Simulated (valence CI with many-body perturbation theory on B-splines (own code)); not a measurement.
# Rn22+: input, log and results

Computed by relativistic CI+MBPT: four valence electrons over a frozen Dirac-Fock core [Kr] 4d10 4f14, radial functions for each j: 11 s, 11 p, 9 d, 7 f, 5 g, 2 h, 1 i, with the one-electron correlation potential Σ1 (screened to all orders), the two-electron term Σ2, the three-electron term Σ3, Breit, model QED; selected single and double excitations, second order for the rest (own B-spline code, finite nucleus).

Command, and the settings that its task file holds:

```sh
python run_cv.py task.json out
```

```
atom Rn  Z=86  mass_number=222  rms_radius_fm=5.6915
core [Kr] 4d10 4f14
valence 5s2 5p2
avg = 1
basis = L
breit = 1
cap = 40000
capref = 1200
cscale = 1
de = 0.0
dress = 0
eps = 2e-08
h = 0.27
hh = 1
l2 = 3
lcore = 6
maxit = 60
n2 = 5
natural = 1
nlev = 60
nno = [7, 7, 6, 5, 4, 2, 1]
nroot = 26
nsp = [4, 4, 3, 2, 1, 0, 0]
pt2 = 1
qed = 1
rpa = 1
s1 = 1
s2 = 1
s3 = 1
screen = 1
tol = 2e-05
```

It took 71 s on 1 thread of Intel(R) Xeon(R) 6975P-C (Granite Rapids) (shared host).

Log. The first blocks belong to the next ion, which gives the ionisation energy. Fields: 2J, parity (1 odd), roots, reference size, generating configurations, candidates as configurations/state functions, variational space P, stored matrix elements, Davidson steps; e2 is the range of second-order energies in hartree. The first line gives the box (bohr), its intervals, the orbitals and the steps of their self-consistent field. Window is the range of levels sought, series limit the energy at which the first omitted orbital would enter, core excitation an estimate of the first excitation out of the core, left out the lowest levels not solved, and shifts from estimates the range by which levels moved from their first estimate, all in cm⁻¹.

```
rmax 8.2 intervals 60 orbitals 81 references ['5s2 5p2', '5s 5p3', '5s2 5p 5d', '5p4', '5s 5p2 5d'] scf 4 t 1.0
2J=1 par=1 roots 2 ref 34 generators 5 cand 5264/7991 P 1664/2446 nnz 0 it 5
2J=1 par=1 roots 2 ref 34 generators 14 cand 7272/11044 P 2312/3432 nnz 1.9e+06 it 5
   second order: generators 20 cand 9619/14882 e2 -0.00002 -0.00001
reference levels 670, estimated 11, window 757675 1/cm; series limit 3396359, core excitation 947093
2J=0 par=0 roots 2 ref 34 generators 6 cand 9888/15890 P 2354/3327 nnz 1.5e+06 it 4
2J=0 par=0 roots 2 ref 34 generators 9 cand 16986/32067 P 3359/4883 nnz 2.4e+06 it 5
   second order: generators 18 cand 26364/52226 e2 -0.00004 -0.00002
2J=2 par=0 roots 1 ref 66 generators 3 cand 12726/52340 P 1642/5138 nnz 4.8e+06 it 4
2J=2 par=0 roots 1 ref 66 generators 6 cand 14817/63665 P 2417/7569 nnz 9e+06 it 5
   second order: generators 12 cand 25973/120641 e2 -0.00006 -0.00006
2J=4 par=0 roots 2 ref 94 generators 6 cand 16331/81525 P 2435/7997 nnz 9.7e+06 it 4
2J=4 par=0 roots 2 ref 94 generators 12 cand 17875/100445 P 3571/12357 nnz 2e+07 it 5
   second order: generators 24 cand 35159/234539 e2 -0.00008 -0.00008
2J=4 par=1 roots 2 ref 77 generators 7 cand 16377/71324 P 2204/7996 nnz 7.9e+06 it 4
2J=4 par=1 roots 2 ref 77 generators 14 cand 22300/126907 P 4562/16830 nnz 2.8e+07 it 5
   second order: generators 23 cand 29816/184171 e2 -0.00009 -0.00009
2J=2 par=1 roots 1 ref 65 generators 5 cand 11784/42479 P 2457/6579 nnz 5.8e+06 it 4
2J=2 par=1 roots 1 ref 65 generators 11 cand 20331/87239 P 3844/11096 nnz 1.3e+07 it 5
   second order: generators 19 cand 28620/136005 e2 -0.00009 -0.00009
left out: unestimated 1124659, estimated 1045512, shifts from estimates -12 to 43
operators 5.8
```

The Davidson iterations converged.

No measured levels were compared; by estimate levels hold to about 250 cm⁻¹ or 0.2 % of their energy and the worst to 1 %, as in measured heavy ions of charge 2 to 7. The list stops below the first excitations out of the core.

| Item | Value |
| --- | --- |
| Valence energy | -103.4746 hartree |
| Ionisation energy | 630.63 eV (NIST: 640 ± 30 eV (theoretical)) |
| Reference configurations for the orbitals | 5s2 5p2, 5s 5p3, 5s2 5p 5d, 5p4, 5s 5p2 5d |
| Radial orbitals | 81 |
| Box radius | 8.193 bohr |
| Largest variational space | 16830 |
| Lowest levels | (5s^2 5p1/2^2) J=0 0, (5s^2 5p1/2 5p3/2) J=1 322210, (5s^2 5p1/2 5p3/2) J=2 340340, (5s^2 5p3/2^2) J=2 676840, (5s^2 5p3/2^2) J=0 716540, (5s 5p1/2^2 5p3/2) J=2 752750 cm⁻¹ |

Levels are named by their leading jj configuration (3d3/2^4 stands for four electrons in 3d with j = 3/2), which in mixed levels can hold well under half, so a name can repeat and another be missing.
